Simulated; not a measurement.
Two isomers of CH8SeSi2: A = `[SiH3]C[Se][SiH3]`, B = `C[SiH2][SiH2][SeH]`.

Isolated molecules relaxed with PBE0-D4/def2-TZVP; ΔE leaves out vibrations. CCSD(T)/CBS adds triple-zeta CCSD(T) − MP2 to the extrapolated MP2 energy (def2 sets, frozen cores). DFT in def2-TZVPP. B3LYP here is the variant with VWN-RPA as its local correlation; programs differ in this. For Se outer-core shells are correlated without core-valence functions, which leaves a few kJ/mol of doubt a bond. Scalar relativity is left out up to krypton. Each species was taken in one conformer, which may not be the lowest.

**Question.** Which is lower in electronic energy at CCSD(T)/CBS, and by how much? (Best estimate.)

**Answer.** The calculation gave: B, by 13.2 kcal/mol.

**Question.** Give E(B) − E(A) in kcal/mol with r2SCAN-D4, B3LYP, B3LYP-D4, PBE0-D4, ωB97M-V, B2PLYP, PBE-D4. (An estimate is asked.)

**Answer.** The calculation gave: r2SCAN-D4 -15.6, B3LYP -14.3, B3LYP-D4 -13.6, PBE0-D4 -16.0, ωB97M-V -13.2, B2PLYP -13.2, PBE-D4 -16.1. None reverses the order clearly.

Largest T1 diagnostic: 0.010.

Wall times of runs on species here (12 atoms): PBE-D4/def2-TZVPP single point (2 runs), 1.3 to 2.7 s each; CCSD(T)/def2-TZVPP single point (2 runs), 85 s to 3.4 min each. They ran on 4 threads of AMD EPYC 7B13 or AMD EPYC 9R45. The hosts were shared, so the times are rough. The program was a development build.
